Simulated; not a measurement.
Program: an electronic-structure code. Geometries: PBE0-D4/def2-TZVP. ΔE: electronic, gas phase. CBS: MP2 limit from def2 TZ/QZ plus the TZ coupled-cluster correction, frozen cores. Functionals use def2-TZVPP. B3LYP here is the variant with VWN-RPA as its local correlation; programs differ in this. For Br, Ge outer-core shells are correlated without core-valence functions, which leaves a few kJ/mol of doubt a bond. Scalar relativity is left out up to krypton. Each species was taken in one conformer, which may not be the lowest.

Reaction (substitution at a C–N bond): `CN[BH][GeH3]` + `[NH2][Al]([F])[Br]` → `C[NH][Al]([F])[Br]` + `N[BH][GeH3]`

Task: Is it downhill or uphill in electronic energy at CCSD(T)/CBS, and by how much? (An estimate is asked.)

Result: the program gave: Uphill: ΔE = +0.14 eV.

Task: What do these levels give: r2SCAN-D4, B3LYP-D4, B2PLYP, B3LYP, HF/def2-TZVPP, CCSD/def2-TZVPP? (Best estimate.)

Result: Computed: r2SCAN-D4 0.12, B3LYP-D4 0.11, B2PLYP 0.11, B3LYP 0.09, HF/def2-TZVPP 0.07, CCSD/def2-TZVPP 0.11 eV.

Largest T1 diagnostic among the species: 0.013.

In def2-TZVPP, CCSD(T) changes the Hartree–Fock value by +0.06 eV (the triples alone add +0.01 eV) and MP2 changes it by +0.06 eV.

Wall times of runs on species here (6 to 12 atoms): PBE0-D4/def2-TZVPP single point (4 runs), 1.1 to 4.2 s each; CCSD(T)/def2-TZVPP single point (4 runs), 22 s to 2.4 min each. They ran on 2 to 4 threads of various AMD EPYC and Intel Xeon processors (where recorded). Some hosts were shared, so the times are rough. The program was a development build.
